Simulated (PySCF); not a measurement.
PySCF input (PW6B95/def2-TZVPD):

```python
from pyscf import gto, scf, dft

mol = gto.M(
    atom='''
    Si    0.97108021   -0.58087265    0.01833942
    S    -0.75787112    0.54665389   -0.01125239
    H    -1.46918503   -0.61424516   -0.07671353
    ''',
    basis='def2-tzvpd',
    charge=1,
    spin=0,
    verbose=4,
)

mf = dft.RKS(mol, xc='pw6b95').density_fit(auxbasis='def2-universal-jkfit')
mf.grids.level = 3
mf.conv_tol = 1e-9
mf.max_cycle = 100
mf.max_memory = 1500
mf.kernel()
if not mf.converged:
    mf = mf.newton()
    mf.kernel(mf.make_rdm1())
mf.analyze()
```

End of the output:

```
Extra cycle  E= -688.573519997041  delta_E= -2.73e-12  |g|= 1.31e-06  |ddm|= 3.72e-06
converged SCF energy = -688.573519997041
**** SCF Summaries ****
Total Energy =                        -688.573519997041330
Nuclear Repulsion Energy =              66.665838790339478
One-electron Energy =                -1076.478886737349740
Two-electron Energy =                  321.239527949968874
Two-electron Coulomb Energy =          368.503177575017389
DFT Exchange-Correlation Energy =      -47.263649625048544
HOMO-LUMO gap [eV] =                     5.339038478722769
**** MO energy ****
MO #1   energy= -89.4955396005025  occ= 2
MO #2   energy= -66.7769960928649  occ= 2
MO #3   energy= -8.29997847469699  occ= 2
MO #4   energy= -6.23433667537973  occ= 2
MO #5   energy= -6.23123543955377  occ= 2
MO #6   energy= -6.23050511399114  occ= 2
MO #7   energy= -5.69258046519996  occ= 2
MO #8   energy= -4.02809919412392  occ= 2
MO #9   energy= -4.02567642684696  occ= 2
MO #10  energy= -4.02020643421991  occ= 2
MO #11  energy= -1.01637748387432  occ= 2
MO #12  energy= -0.733410734167094 occ= 2
MO #13  energy= -0.662203177250419 occ= 2
MO #14  energy= -0.548968598196925 occ= 2
MO #15  energy= -0.546649171744194 occ= 2
MO #16  energy= -0.350443124951919 occ= 0
MO #17  energy= -0.326838142013983 occ= 0
MO #18  energy= -0.211033615181528 occ= 0
MO #19  energy= -0.196927855590309 occ= 0
MO #20  energy= -0.132131368196531 occ= 0
MO #21  energy= -0.116741601112761 occ= 0
MO #22  energy= -0.108799582973274 occ= 0
MO #23  energy= -0.0960780830169082 occ= 0
MO #24  energy= -0.0870671433255737 occ= 0
MO #25  energy= -0.0851794731159775 occ= 0
MO #26  energy= -0.0776333700865935 occ= 0
MO #27  energy= -0.0622490455588123 occ= 0
MO #28  energy= -0.0397162571633629 occ= 0
MO #29  energy= -0.00995156271452648 occ= 0
MO #30  energy= -0.00807767459218981 occ= 0
MO #31  energy= 0.00762996047499876 occ= 0
MO #32  energy= 0.00798702766929296 occ= 0
MO #33  energy= 0.0350049214736999 occ= 0
MO #34  energy= 0.0525506775859324 occ= 0
MO #35  energy= 0.0651116620441266 occ= 0
MO #36  energy= 0.0741008035380109 occ= 0
MO #37  energy= 0.0984417448357669 occ= 0
MO #38  energy= 0.0994005142751247 occ= 0
MO #39  energy= 0.11444309511648   occ= 0
MO #40  energy= 0.117205310770348  occ= 0
MO #41  energy= 0.142271748590947  occ= 0
MO #42  energy= 0.151206577343203  occ= 0
MO #43  energy= 0.163866383701154  occ= 0
MO #44  energy= 0.170089917509512  occ= 0
MO #45  energy= 0.196147990019799  occ= 0
MO #46  energy= 0.2538851488864    occ= 0
MO #47  energy= 0.278847887308025  occ= 0
MO #48  energy= 0.305175007071993  occ= 0
MO #49  energy= 0.30983267407728   occ= 0
MO #50  energy= 0.327160326081695  occ= 0
MO #51  energy= 0.344488256823968  occ= 0
MO #52  energy= 0.348029161825487  occ= 0
MO #53  energy= 0.390744443112546  occ= 0
MO #54  energy= 0.483182707491043  occ= 0
MO #55  energy= 0.549237381433048  occ= 0
MO #56  energy= 0.748303261846092  occ= 0
MO #57  energy= 0.751688753557577  occ= 0
MO #58  energy= 0.754556045669085  occ= 0
MO #59  energy= 0.765952645064651  occ= 0
MO #60  energy= 0.781987289938674  occ= 0
MO #61  energy= 0.792075909401777  occ= 0
MO #62  energy= 0.794055092807449  occ= 0
MO #63  energy= 0.800930743199346  occ= 0
MO #64  energy= 0.814763031425814  occ= 0
MO #65  energy= 0.851966929920522  occ= 0
MO #66  energy= 0.958967576411429  occ= 0
MO #67  energy= 0.959660554065696  occ= 0
MO #68  energy= 1.02204019339176   occ= 0
MO #69  energy= 1.04550648013331   occ= 0
MO #70  energy= 1.05587047696254   occ= 0
MO #71  energy= 1.19627614446003   occ= 0
MO #72  energy= 1.28814953856746   occ= 0
MO #73  energy= 1.35509070701021   occ= 0
MO #74  energy= 1.37169634162623   occ= 0
MO #75  energy= 1.39571541810769   occ= 0
MO #76  energy= 1.39650481758269   occ= 0
MO #77  energy= 1.41271774480316   occ= 0
MO #78  energy= 1.4997209122373    occ= 0
MO #79  energy= 1.50034322207684   occ= 0
MO #80  energy= 1.57605127871541   occ= 0
MO #81  energy= 1.68031510803075   occ= 0
MO #82  energy= 1.73453108655777   occ= 0
MO #83  energy= 1.73670136950143   occ= 0
MO #84  energy= 1.87368956725807   occ= 0
MO #85  energy= 1.90769631021946   occ= 0
MO #86  energy= 1.94436218317978   occ= 0
MO #87  energy= 2.05407290995318   occ= 0
MO #88  energy= 2.23239512644283   occ= 0
MO #89  energy= 2.49462408077308   occ= 0
MO #90  energy= 2.7469871530731    occ= 0
MO #91  energy= 5.75282665717952   occ= 0
MO #92  energy= 5.7610944597804    occ= 0
MO #93  energy= 6.03964959385379   occ= 0
MO #94  energy= 8.69882450509948   occ= 0
MO #95  energy= 8.79144424145418   occ= 0
MO #96  energy= 8.81050847191173   occ= 0
MO #97  energy= 9.90293200156219   occ= 0
MO #98  energy= 18.8785639505791   occ= 0
 ** Mulliken pop on meta-lowdin orthogonal AOs  **
 ** Mulliken pop  **
pop of  0 Si 1s           1.99999
pop of  0 Si 2s           1.99974
pop of  0 Si 3s           1.85381
pop of  0 Si 4s           0.00701
pop of  0 Si 5s           0.00052
pop of  0 Si 6s           0.00050
pop of  0 Si 2px          1.99990
pop of  0 Si 2py          1.99988
pop of  0 Si 2pz          1.99989
pop of  0 Si 3px          0.59249
pop of  0 Si 3py          0.30912
pop of  0 Si 3pz          0.35911
pop of  0 Si 4px          0.01011
pop of  0 Si 4py          0.00778
pop of  0 Si 4pz          0.00482
pop of  0 Si 5px          0.00052
pop of  0 Si 5py          0.00036
pop of  0 Si 5pz          0.00014
pop of  0 Si 6px          0.00004
pop of  0 Si 6py          0.00002
pop of  0 Si 6pz          0.00001
pop of  0 Si 3dxy         0.01062
pop of  0 Si 3dyz         0.00371
pop of  0 Si 3dz^2        0.00442
pop of  0 Si 3dxz         0.01141
pop of  0 Si 3dx2-y2      0.00547
pop of  0 Si 4dxy         0.00060
pop of  0 Si 4dyz         0.00032
pop of  0 Si 4dz^2        0.00010
pop of  0 Si 4dxz         0.00031
pop of  0 Si 4dx2-y2      0.00158
pop of  0 Si 5dxy         0.00055
pop of  0 Si 5dyz         0.00012
pop of  0 Si 5dz^2        0.00024
pop of  0 Si 5dxz         0.00023
pop of  0 Si 5dx2-y2      0.00098
pop of  0 Si 4f-3         0.00042
pop of  0 Si 4f-2         0.00037
pop of  0 Si 4f-1         0.00011
pop of  0 Si 4f+0         0.00049
pop of  0 Si 4f+1         0.00047
pop of  0 Si 4f+2         0.00020
pop of  0 Si 4f+3         0.00058
pop of  1 S 1s            1.99999
pop of  1 S 2s            1.99976
pop of  1 S 3s            1.71537
pop of  1 S 4s            0.00211
pop of  1 S 5s            0.00105
pop of  1 S 6s            0.00026
pop of  1 S 2px           1.99991
pop of  1 S 2py           1.99991
pop of  1 S 2pz           1.99992
pop of  1 S 3px           1.24084
pop of  1 S 3py           1.35084
pop of  1 S 3pz           1.59869
pop of  1 S 4px           0.01252
pop of  1 S 4py           0.00660
pop of  1 S 4pz           0.00209
pop of  1 S 5px           0.00020
pop of  1 S 5py           0.00039
pop of  1 S 5pz           0.00063
pop of  1 S 6px           0.00025
pop of  1 S 6py           0.00017
pop of  1 S 6pz           0.00029
pop of  1 S 7px           0.00022
pop of  1 S 7py           0.00010
pop of  1 S 7pz           0.00004
pop of  1 S 3dxy          0.01422
pop of  1 S 3dyz          0.00818
pop of  1 S 3dz^2         0.00941
pop of  1 S 3dxz          0.00474
pop of  1 S 3dx2-y2       0.01053
pop of  1 S 4dxy          0.00132
pop of  1 S 4dyz          0.00055
pop of  1 S 4dz^2         0.00055
pop of  1 S 4dxz          0.00018
pop of  1 S 4dx2-y2       0.00020
pop of  1 S 5dxy          0.00004
pop of  1 S 5dyz          0.00004
pop of  1 S 5dz^2         0.00010
pop of  1 S 5dxz          0.00019
pop of  1 S 5dx2-y2       0.00005
pop of  1 S 4f-3          0.00048
pop of  1 S 4f-2          0.00011
pop of  1 S 4f-1          0.00089
pop of  1 S 4f+0          0.00070
pop of  1 S 4f+1          0.00048
pop of  1 S 4f+2          0.00002
pop of  1 S 4f+3          0.00013
pop of  2 H 1s            0.80558
pop of  2 H 2s            0.00952
pop of  2 H 3s            0.00176
pop of  2 H 2px           0.00380
pop of  2 H 2py           0.00181
pop of  2 H 2pz           0.00073
pop of  2 H 3px           0.00085
pop of  2 H 3py           0.00150
pop of  2 H 3pz           0.00017
 ** Mulliken atomic charges  **
charge of    0Si =      0.81095
charge of    1S =      0.01478
charge of    2H =      0.17427

WARN: System has nonzero charge 1; the dipole moment is origin-dependent.
Location of origin: [0. 0. 0.]

Dipole moment(X, Y, Z, Debye):  1.59222, -1.92295, -0.00176
```

It need not be the lowest isomer of its formula.
